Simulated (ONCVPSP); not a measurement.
# Al (Z = 13): excitation energies, all-electron against ONCV

* Element: aluminium (Al)
* Generator: ONCVPSP 4.0.1
* Type: optimised norm-conserving Vanderbilt (ONCV)
* Functional: LDA (Perdew-Wang 92)
* Relativity: scalar-relativistic
* Frozen core: [He]
* Valence charge: 11
* Reference configuration: 2s2 2p6 3s2 3p1
* Partial waves: 2s+3s: rc 0.95 bohr, ncon 4, nbas 8, qcut 16 1/bohr, 2 projectors; 2p+3p: rc 1.10 bohr, ncon 3, nbas 7, qcut 10.9 1/bohr, 2 projectors; d scattering state at 0.02 Ha: rc 0.95 bohr, ncon 4, nbas 8, qcut 10.3 1/bohr, local
* Local potential: the d channel
* Core correction: Teter function, fcfact 1.5, rcfact 1.2

Energies are relative to the spin-unpolarised reference configuration 2s2 2p6 3s2 3p1; without spin polarisation the order of configurations can differ from experiment. Not all tests gave a result: 1 of 4 tests not solved or not reliable.

```
valence configuration  charge  ΔE all-electron (eV)  error AE − PS (meV)
      2s2 2p6 3s2 3p0      +1                 5.841                 +0.3
      2s2 2p6 3s1 3p0      +2                25.211                 -0.4
    2s2 2p6 3s2 3p0.5    +0.5                 2.122                  0.0
```

The ONCVPSP run behind this took 2.6 s of wall time on one thread (processor not recorded).
